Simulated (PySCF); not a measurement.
Several structures and their simulated spectra, in scrambled order.

A. `O=C[C@@]12C=C[C@@H](C1)C(F)=C2`
B. SMILES C=CCC(=C)C(C)=O
C. `O(C(C)=O)C(C)C`
D. `C[C@H]1C[C@]2(COC2=O)C1`

Spectrum 1. ¹H NMR (400 MHz, computed): δ 5.05 (sept, 1H), 2.07 (s, 3H), 1.26 (d, 6H). ¹³C{¹H} NMR (computed): δ 175.8 (C), 69.8 (CH), 24.0 (CH3), 23.5 (CH3).

Spectrum 2. ¹H NMR (400 MHz, computed): δ 4.07 (s, 2H), 2.43 (m, 2H), 2.05 (m, 1H), 2.01 (m, 2H), 1.36 (d, 3H). ¹³C{¹H} NMR (computed): δ 179.6 (C), 72.6 (CH2), 55.6 (C), 33.6 (CH2), 24.9 (CH), 22.8 (CH3).

Spectrum 3. ¹H NMR (400 MHz, computed): δ 10.74 (s, 1H), 7.38 (m, 1H), 7.27 (m, 1H), 6.00 (m, 1H), 3.32 (m, 1H), 2.52 (m, 1H), 2.40 (m, 1H). ¹³C{¹H} NMR (computed): δ 205.1 (CH), 196.2 (C), 154.1 (CH), 152.1 (CH), 115.9 (CH), 77.7 (CH2), 72.0 (C), 54.2 (CH).

Spectrum 4. ¹H NMR (400 MHz, computed): δ 6.76 (br s, 1H), 5.91 (m, 1H), 5.70 (br s, 1H), 5.53 (m, 1H), 5.46 (m, 1H), 3.24 (d, 2H), 2.41 (s, 3H). ¹³C{¹H} NMR (computed): δ 200.5 (C), 150.0 (C), 149.3 (CH), 134.9 (CH2), 124.5 (CH2), 44.9 (CH2), 30.7 (CH3).

Non-relativistic, one computed conformer, in vacuum, equivalent nuclei averaged. GFN2-xTB structure; PBE0/pcSseg-1 with gauge-including orbitals; PySCF 2.14.

Shifts are taken against calculated references (same method and geometry level): ¹H, ¹³C vs TMS. Splittings of carbon signals by F and P are missing where no couplings were computed. Where no couplings were computed, multiplicities follow the n + 1 count of equivalent neighbours, and m marks all less simple cases (inequivalent or close neighbours, rings, F or P nearby). Shifts are as computed. Against solution values, carbons near 30 ppm lie about +3 ppm off and those near 130 ppm about +5 ppm. Of 1211 compounds with measured shifts, 218 miss one by over three times the rms of a fit or turn the order of signals round; such compounds aren't used in these exercises.

Question: Match each spectrum to its structure.

Answer: 1–C, 2–D, 3–A, 4–B.

- Spectrum 1 (C): 4 ¹³C signals; δC 175.8 is an ester carbonyl carbon; δC 69.8 is an sp3 CH bonded to O.
- Spectrum 2 (D): 6 ¹³C signals; δC 179.6 is an ester carbonyl carbon; δC 72.6 is an sp3 CH2 bonded to O.
- Spectrum 3 (A): 8 ¹³C signals; δC 205.1 is an aldehyde carbonyl carbon; δC 154.1 is an alkene CH.
- Spectrum 4 (B): 7 ¹³C signals; δC 200.5 is a ketone carbonyl carbon; δC 150.0 is an α carbon of a C=C–C=O unit.

Time and hardware: 4 timed runs behind this (PBE0/pcSseg-1 NMR shielding; inputs of 17 to 19 atoms) took 16 to 52 s of wall time each, on one thread of Arm Neoverse V1 (where recorded). Some hosts were shared, so the times are rough.
